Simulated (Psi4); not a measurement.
Here is a job for Psi4.
```
memory 2 GB

molecule mol {
1 2
  O     1.412777   -0.152744   -0.328451
  S     0.175328   -0.006149    0.328915
  F    -0.664628    1.263810   -0.187633
  F    -0.902868   -1.117107   -0.105148
}

set basis def2-svp
set reference uks

energy('b3lyp')
print_variables()
```

**Question.** What is the computed nuclear repulsion energy (B3LYP/def2-SVP in Psi4 1.11)?

**Answer.** 191.0264 Eh

**Question.** What total energy does B3LYP/def2-SVP give?

**Answer.** -672.2655 Eh

These values belong to the state on which the SCF converged, which isn't shown to be the lowest.
